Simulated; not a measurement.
## Molecular dynamics of CH₃AlFO, charge -1

input.yaml

```yaml
crystal:
  periodic: [false, false, false]
  atoms:
    - { symbol: C, position_ang: [-0.231006, 0.88945, -0.203002] }
    - { symbol: Al, position_ang: [0.384133, -0.964901, 0.34183] }
    - { symbol: O, position_ang: [1.636105, -1.32834, 1.352846] }
    - { symbol: F, position_ang: [-0.614897, -2.166999, -0.41499] }
    - { symbol: H, position_ang: [-1.047721, 0.674059, -0.958328] }
    - { symbol: H, position_ang: [-0.709559, 1.488124, 0.598581] }
    - { symbol: H, position_ang: [0.740436, 1.432454, -0.508466] }
total_charge: -1
magnetization:
  spin_polarized: true
basis:
  gaussian: { orbitals: "6-31G" }
hamiltonian:
  xc: r2scan
md:
  timestep: 0.5
  n_steps: 150
  ensemble: nvt_nose_hoover
  temperature: 3000.0
  initial_velocities: maxwell_boltzmann
  seed: 72036
  nose_hoover: { tau: 100.0, chain_length: 3 }
```

Command:

```bash
$ dft run input.yaml --threads 1 --pin off --max-ram 2048MiB --backend cpu --events-out ev --progress --plain --runs-dir out
```

It goes on from the last frame of an earlier run, with new velocities.

Output, in part (one step line in 2, the closing report, with atoms numbered from 0; the dipole of an ion depends on the origin):

```
md step     0: t =     0.00 fs  T =  3000.0 K  F+E_penalty+E_count = -12444.26986987 eV  E_kin = 1.938900 eV  conserved = -12442.33096988 eV  (28 SCF iters)
md step     2: t =     1.00 fs  T =  2786.3 K  F+E_penalty+E_count = -12444.13061560 eV  E_kin = 1.800800 eV  conserved = -12442.32981870 eV  (30 SCF iters)
md step     4: t =     2.00 fs  T =  2498.0 K  F+E_penalty+E_count = -12443.94305806 eV  E_kin = 1.614449 eV  conserved = -12442.32864095 eV  (30 SCF iters)
md step     6: t =     3.00 fs  T =  2238.8 K  F+E_penalty+E_count = -12443.77499452 eV  E_kin = 1.446932 eV  conserved = -12442.32817008 eV  (30 SCF iters)
md step     8: t =     4.00 fs  T =  2050.0 K  F+E_penalty+E_count = -12443.65328723 eV  E_kin = 1.324913 eV  conserved = -12442.32861910 eV  (31 SCF iters)
md step    10: t =     5.00 fs  T =  1895.0 K  F+E_penalty+E_count = -12443.55333536 eV  E_kin = 1.224769 eV  conserved = -12442.32901908 eV  (31 SCF iters)
md step    12: t =     6.00 fs  T =  1741.4 K  F+E_penalty+E_count = -12443.45308836 eV  E_kin = 1.125451 eV  conserved = -12442.32836847 eV  (31 SCF iters)
md step    14: t =     7.00 fs  T =  1635.4 K  F+E_penalty+E_count = -12443.38358228 eV  E_kin = 1.056975 eV  conserved = -12442.32768692 eV  (31 SCF iters)
md step    16: t =     8.00 fs  T =  1622.5 K  F+E_penalty+E_count = -12443.37560179 eV  E_kin = 1.048621 eV  conserved = -12442.32849213 eV  (32 SCF iters)
md step    18: t =     9.00 fs  T =  1643.8 K  F+E_penalty+E_count = -12443.38979489 eV  E_kin = 1.062384 eV  conserved = -12442.32945435 eV  (30 SCF iters)
md step    20: t =    10.00 fs  T =  1627.4 K  F+E_penalty+E_count = -12443.37853883 eV  E_kin = 1.051783 eV  conserved = -12442.32942921 eV  (31 SCF iters)
md step    22: t =    11.00 fs  T =  1574.4 K  F+E_penalty+E_count = -12443.34338888 eV  E_kin = 1.017567 eV  conserved = -12442.32920668 eV  (32 SCF iters)
md step    24: t =    12.00 fs  T =  1508.5 K  F+E_penalty+E_count = -12443.29991826 eV  E_kin = 0.974952 eV  conserved = -12442.32913064 eV  (32 SCF iters)
md step    26: t =    13.00 fs  T =  1442.3 K  F+E_penalty+E_count = -12443.25619692 eV  E_kin = 0.932159 eV  conserved = -12442.32904390 eV  (32 SCF iters)
md step    28: t =    14.00 fs  T =  1381.7 K  F+E_penalty+E_count = -12443.21627074 eV  E_kin = 0.892971 eV  conserved = -12442.32920759 eV  (32 SCF iters)
md step    30: t =    15.00 fs  T =  1309.5 K  F+E_penalty+E_count = -12443.16898701 eV  E_kin = 0.846315 eV  conserved = -12442.32953560 eV  (31 SCF iters)
md step    32: t =    16.00 fs  T =  1199.4 K  F+E_penalty+E_count = -12443.09667139 eV  E_kin = 0.775160 eV  conserved = -12442.32935923 eV  (31 SCF iters)
md step    34: t =    17.00 fs  T =  1079.9 K  F+E_penalty+E_count = -12443.01712444 eV  E_kin = 0.697938 eV  conserved = -12442.32801455 eV  (34 SCF iters)
md step    36: t =    18.00 fs  T =  1082.0 K  F+E_penalty+E_count = -12443.01592207 eV  E_kin = 0.699267 eV  conserved = -12442.32649382 eV  (33 SCF iters)
md step    38: t =    19.00 fs  T =  1330.2 K  F+E_penalty+E_count = -12443.17620282 eV  E_kin = 0.859695 eV  conserved = -12442.32757438 eV  (34 SCF iters)
md step    40: t =    20.00 fs  T =  1731.9 K  F+E_penalty+E_count = -12443.43694791 eV  E_kin = 1.119358 eV  conserved = -12442.33034470 eV  (32 SCF iters)
md step    42: t =    21.00 fs  T =  2052.5 K  F+E_penalty+E_count = -12443.64323464 eV  E_kin = 1.326560 eV  conserved = -12442.33163932 eV  (32 SCF iters)
md step    44: t =    22.00 fs  T =  2167.7 K  F+E_penalty+E_count = -12443.71461764 eV  E_kin = 1.400975 eV  conserved = -12442.33116579 eV  (32 SCF iters)
md step    46: t =    23.00 fs  T =  2113.1 K  F+E_penalty+E_count = -12443.67535776 eV  E_kin = 1.365667 eV  conserved = -12442.32988428 eV  (33 SCF iters)
md step    48: t =    24.00 fs  T =  2005.9 K  F+E_penalty+E_count = -12443.60219715 eV  E_kin = 1.296437 eV  conserved = -12442.32859835 eV  (33 SCF iters)
md step    50: t =    25.00 fs  T =  1964.1 K  F+E_penalty+E_count = -12443.57222255 eV  E_kin = 1.269399 eV  conserved = -12442.32829414 eV  (33 SCF iters)
md step    52: t =    26.00 fs  T =  2018.1 K  F+E_penalty+E_count = -12443.60545486 eV  E_kin = 1.304281 eV  conserved = -12442.32938260 eV  (33 SCF iters)
md step    54: t =    27.00 fs  T =  2078.5 K  F+E_penalty+E_count = -12443.64302679 eV  E_kin = 1.343316 eV  conserved = -12442.33084114 eV  (32 SCF iters)
md step    56: t =    28.00 fs  T =  2019.2 K  F+E_penalty+E_count = -12443.60227787 eV  E_kin = 1.304997 eV  conserved = -12442.33143343 eV  (40 SCF iters)
md step    58: t =    29.00 fs  T =  1802.3 K  F+E_penalty+E_count = -12443.45753518 eV  E_kin = 1.164855 eV  conserved = -12442.32973687 eV  (33 SCF iters)
md step    60: t =    30.00 fs  T =  1596.8 K  F+E_penalty+E_count = -12443.31865852 eV  E_kin = 1.031985 eV  conserved = -12442.32638225 eV  (33 SCF iters)
md step    62: t =    31.00 fs  T =  1666.5 K  F+E_penalty+E_count = -12443.36193102 eV  E_kin = 1.077055 eV  conserved = -12442.32721834 eV  (31 SCF iters)
md step    64: t =    32.00 fs  T =  1941.4 K  F+E_penalty+E_count = -12443.54058888 eV  E_kin = 1.254716 eV  conserved = -12442.33127203 eV  (31 SCF iters)
md step    66: t =    33.00 fs  T =  2089.3 K  F+E_penalty+E_count = -12443.63392392 eV  E_kin = 1.350283 eV  conserved = -12442.33259002 eV  (31 SCF iters)
md step    68: t =    34.00 fs  T =  1970.3 K  F+E_penalty+E_count = -12443.55212046 eV  E_kin = 1.273402 eV  conserved = -12442.33133439 eV  (31 SCF iters)
md step    70: t =    35.00 fs  T =  1685.0 K  F+E_penalty+E_count = -12443.36237121 eV  E_kin = 1.089040 eV  conserved = -12442.32932387 eV  (31 SCF iters)
md step    72: t =    36.00 fs  T =  1425.5 K  F+E_penalty+E_count = -12443.18990628 eV  E_kin = 0.921328 eV  conserved = -12442.32752055 eV  (33 SCF iters)
md step    74: t =    37.00 fs  T =  1355.1 K  F+E_penalty+E_count = -12443.14181883 eV  E_kin = 0.875787 eV  conserved = -12442.32769781 eV  (32 SCF iters)
md step    76: t =    38.00 fs  T =  1457.4 K  F+E_penalty+E_count = -12443.20714137 eV  E_kin = 0.941910 eV  conserved = -12442.32977948 eV  (32 SCF iters)
md step    78: t =    39.00 fs  T =  1549.4 K  F+E_penalty+E_count = -12443.26494551 eV  E_kin = 1.001379 eV  conserved = -12442.33133364 eV  (32 SCF iters)
md step    80: t =    40.00 fs  T =  1481.2 K  F+E_penalty+E_count = -12443.21758569 eV  E_kin = 0.957327 eV  conserved = -12442.33138857 eV  (31 SCF iters)
md step    82: t =    41.00 fs  T =  1263.3 K  F+E_penalty+E_count = -12443.07108081 eV  E_kin = 0.816502 eV  conserved = -12442.32884086 eV  (29 SCF iters)
md step    84: t =    42.00 fs  T =  1138.9 K  F+E_penalty+E_count = -12442.98464351 eV  E_kin = 0.736078 eV  conserved = -12442.32562136 eV  (33 SCF iters)
md step    86: t =    43.00 fs  T =  1364.3 K  F+E_penalty+E_count = -12443.12915491 eV  E_kin = 0.881732 eV  conserved = -12442.32748793 eV  (32 SCF iters)
md step    88: t =    44.00 fs  T =  1793.8 K  F+E_penalty+E_count = -12443.40622944 eV  E_kin = 1.159302 eV  conserved = -12442.33098023 eV  (31 SCF iters)
md step    90: t =    45.00 fs  T =  2115.0 K  F+E_penalty+E_count = -12443.60920611 eV  E_kin = 1.366944 eV  conserved = -12442.33140800 eV  (31 SCF iters)
md step    92: t =    46.00 fs  T =  2242.2 K  F+E_penalty+E_count = -12443.68440992 eV  E_kin = 1.449164 eV  conserved = -12442.33016706 eV  (31 SCF iters)
md step    94: t =    47.00 fs  T =  2255.8 K  F+E_penalty+E_count = -12443.68628358 eV  E_kin = 1.457912 eV  conserved = -12442.32933496 eV  (30 SCF iters)
md step    96: t =    48.00 fs  T =  2223.8 K  F+E_penalty+E_count = -12443.65980375 eV  E_kin = 1.437236 eV  conserved = -12442.32964118 eV  (29 SCF iters)
md step    98: t =    49.00 fs  T =  2135.3 K  F+E_penalty+E_count = -12443.59708221 eV  E_kin = 1.380037 eV  conserved = -12442.33016786 eV  (31 SCF iters)
md step   100: t =    50.00 fs  T =  1961.6 K  F+E_penalty+E_count = -12443.47891023 eV  E_kin = 1.267753 eV  conserved = -12442.33006977 eV  (30 SCF iters)
md step   102: t =    51.00 fs  T =  1719.8 K  F+E_penalty+E_count = -12443.31683118 eV  E_kin = 1.111475 eV  conserved = -12442.32956961 eV  (30 SCF iters)
md step   104: t =    52.00 fs  T =  1471.7 K  F+E_penalty+E_count = -12443.15062217 eV  E_kin = 0.951184 eV  conserved = -12442.32833937 eV  (32 SCF iters)
md step   106: t =    53.00 fs  T =  1351.1 K  F+E_penalty+E_count = -12443.06638037 eV  E_kin = 0.873224 eV  conserved = -12442.32628008 eV  (31 SCF iters)
md step   108: t =    54.00 fs  T =  1520.5 K  F+E_penalty+E_count = -12443.17240915 eV  E_kin = 0.982726 eV  conserved = -12442.32720449 eV  (31 SCF iters)
md step   110: t =    55.00 fs  T =  1882.0 K  F+E_penalty+E_count = -12443.40487763 eV  E_kin = 1.216356 eV  conserved = -12442.33145303 eV  (31 SCF iters)
md step   112: t =    56.00 fs  T =  2089.0 K  F+E_penalty+E_count = -12443.53368381 eV  E_kin = 1.350111 eV  conserved = -12442.33300755 eV  (31 SCF iters)
md step   114: t =    57.00 fs  T =  1997.5 K  F+E_penalty+E_count = -12443.46558992 eV  E_kin = 1.290959 eV  conserved = -12442.33085946 eV  (31 SCF iters)
md step   116: t =    58.00 fs  T =  1783.6 K  F+E_penalty+E_count = -12443.31815786 eV  E_kin = 1.152722 eV  conserved = -12442.32800901 eV  (32 SCF iters)
md step   118: t =    59.00 fs  T =  1683.1 K  F+E_penalty+E_count = -12443.24724244 eV  E_kin = 1.087806 eV  conserved = -12442.32790865 eV  (33 SCF iters)
md step   120: t =    60.00 fs  T =  1715.4 K  F+E_penalty+E_count = -12443.26359465 eV  E_kin = 1.108661 eV  conserved = -12442.32933217 eV  (30 SCF iters)
md step   122: t =    61.00 fs  T =  1767.8 K  F+E_penalty+E_count = -12443.29136837 eV  E_kin = 1.142533 eV  conserved = -12442.32945204 eV  (33 SCF iters)
md step   124: t =    62.00 fs  T =  1808.7 K  F+E_penalty+E_count = -12443.31134020 eV  E_kin = 1.168967 eV  conserved = -12442.32949646 eV  (30 SCF iters)
md step   126: t =    63.00 fs  T =  1820.8 K  F+E_penalty+E_count = -12443.31376937 eV  E_kin = 1.176800 eV  conserved = -12442.33083368 eV  (31 SCF iters)
md step   128: t =    64.00 fs  T =  1720.2 K  F+E_penalty+E_count = -12443.24181321 eV  E_kin = 1.111773 eV  conserved = -12442.33061814 eV  (32 SCF iters)
md step   130: t =    65.00 fs  T =  1601.8 K  F+E_penalty+E_count = -12443.15405404 eV  E_kin = 1.035246 eV  conserved = -12442.32573428 eV  (32 SCF iters)
md step   132: t =    66.00 fs  T =  1831.6 K  F+E_penalty+E_count = -12443.29817996 eV  E_kin = 1.183737 eV  conserved = -12442.32799876 eV  (32 SCF iters)
md step   134: t =    67.00 fs  T =  2225.8 K  F+E_penalty+E_count = -12443.55120927 eV  E_kin = 1.438526 eV  conserved = -12442.33437618 eV  (29 SCF iters)
md step   136: t =    68.00 fs  T =  2314.5 K  F+E_penalty+E_count = -12443.59538557 eV  E_kin = 1.495831 eV  conserved = -12442.33050531 eV  (30 SCF iters)
md step   138: t =    69.00 fs  T =  2317.4 K  F+E_penalty+E_count = -12443.58496419 eV  E_kin = 1.497751 eV  conserved = -12442.32760613 eV  (32 SCF iters)
md step   140: t =    70.00 fs  T =  2442.8 K  F+E_penalty+E_count = -12443.65943802 eV  E_kin = 1.578801 eV  conserved = -12442.33087070 eV  (30 SCF iters)
md step   142: t =    71.00 fs  T =  2465.2 K  F+E_penalty+E_count = -12443.66401334 eV  E_kin = 1.593236 eV  conserved = -12442.33132420 eV  (32 SCF iters)
md step   144: t =    72.00 fs  T =  2311.5 K  F+E_penalty+E_count = -12443.55258955 eV  E_kin = 1.493942 eV  conserved = -12442.32931174 eV  (33 SCF iters)
md step   146: t =    73.00 fs  T =  2124.8 K  F+E_penalty+E_count = -12443.42117527 eV  E_kin = 1.373266 eV  conserved = -12442.32803719 eV  (31 SCF iters)
md step   148: t =    74.00 fs  T =  2007.8 K  F+E_penalty+E_count = -12443.33711462 eV  E_kin = 1.297639 eV  conserved = -12442.32852445 eV  (32 SCF iters)
md step   150: t =    75.00 fs  T =  1915.3 K  F+E_penalty+E_count = -12443.27064391 eV  E_kin = 1.237886 eV  conserved = -12442.33042739 eV  (31 SCF iters)
Total energy: -12443.27066170 eV, -457.2817624656 hartree
Atom 0 at    -0.327217     0.916326    -0.360041 Å, force    -2.685355    -1.009549    -2.832310 eV/Å
Atom 1 at     0.456857    -0.977879     0.428365 Å, force    -0.905209     1.226341    -1.351327 eV/Å
Atom 2 at     1.772513    -1.495740     1.347383 Å, force    -0.069777     0.160219     0.070442 eV/Å
Atom 3 at    -0.716576    -2.032842    -0.370130 Å, force     0.332247     0.003464     0.335507 eV/Å
Atom 4 at     0.009138     1.532902    -1.237870 Å, force     1.482945    -0.093727     1.007247 eV/Å
Atom 5 at    -1.303082     0.575257    -1.200259 Å, force     1.754529     0.202822     3.032592 eV/Å
Atom 6 at    -0.771781     1.642057     0.366027 Å, force     0.090620    -0.489570    -0.262151 eV/Å
Dipole moment:    -0.568651     0.524937    -0.388802 e Å
```

All steps were run. The conserved energy stayed within 0.83 meV per atom of its start (net change 0.078 meV per atom), so the integration is sound. The mean temperature of the second half is 38 % below the set value. A run of 0.075 ps of so small a system gives no equilibrium averages. Limits of this set-up: no polarisation functions, an anion without diffuse functions.

The same pairs are bonded in the first frame and the last. Pairs count as bonded within 1.25 times the sum of covalent radii (0.12 Å more for H–H).

Last frame:

```xyz
7
Properties=species:S:1:pos:R:3
C -0.327 0.916 -0.360
Al 0.457 -0.978 0.428
O 1.772 -1.496 1.347
F -0.717 -2.033 -0.370
H 0.009 1.533 -1.238
H -1.303 0.575 -1.200
H -0.772 1.642 0.366
```

Run time: 13 min on 1 thread of Arm Neoverse V1, with other jobs on the host, peak memory 0.15 GiB.
